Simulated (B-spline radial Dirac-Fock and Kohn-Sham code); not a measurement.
Bh⁵⁺: non-radiative channels of the 2s vacancy

System: Bh⁵⁺ in the configuration [Rn] 5f14 6d2 (predicted ground configuration).

Input file task.json (cfg lists n, l and occupation; rrms is the nuclear radius in fm):

```json
{"items": [{
  "Z": 107,
  "q": 5,
  "cfg": [[1, 0, 2], [2, 0, 2], [2, 1, 6], [3, 0, 2], [3, 1, 6], [3, 2, 10], [4, 0, 2], [4, 1, 6], [4, 2, 10], [4, 3, 14], [5, 0, 2], [5, 1, 6], [5, 2, 10], [5, 3, 14], [6, 0, 2], [6, 1, 6], [6, 2, 2]],
  "A": 270,
  "rrms": 5.9733,
  "do": ["binding", "quiet", "decay"],
  "holes": ["K", "L1", "L2", "L3", "M1", "M2", "M3", "M4", "M5", "N1", "N2", "N3", "N4", "N5", "N6", "N7"]
}]}
```

Launch: `python xray_run.py task.json out`

The computed values come from a B-spline atomic structure program: independent-particle rates on relativistic LDA orbitals of the hole state (multipoles up to L = 3, Coulomb Auger matrix elements, transition energies from Dirac-Fock). Kinetic energies are configuration averages from the vacuum level; the two-hole energies are estimated from single-hole states.

| transition | kinetic energy (eV) | width (meV) | share (%) |
| --- | --- | --- | --- |
| L1-L3M1 | 86.63 | 1200 | 8.0 |
| L1-L3M2 | 551.6 | 374 | 2.5 |
| L1-L3M3 | 2586.0 | 390 | 2.6 |
| L1-L3M4 | 3293.3 | 3200 | 21.4 |
| L1-L3M5 | 3667.6 | 3590 | 24.0 |
| L1-L3N4 | 7804.2 | 598 | 4.0 |
| L1-L3N5 | 7904.3 | 666 | 4.5 |
| L1-L3N6 | 8377.4 | 289 | 1.9 |
| L1-L3N7 | 8405.8 | 330 | 2.2 |
| L1-M1M3 | 18077.9 | 271 | 1.8 |

Coster-Kronig rates are the weakest part of this model and often come out 1.5 to 2.5 times too large. The listed channels hold 73 % of the non-radiative rate. Summed by principal shells, of 14.9 eV in all: LLM 58.5 %, LLN 18.7 %, LMM 9.8 %, LLO 5.6 %, LMN 4.6 %, LMO 1.2 %.
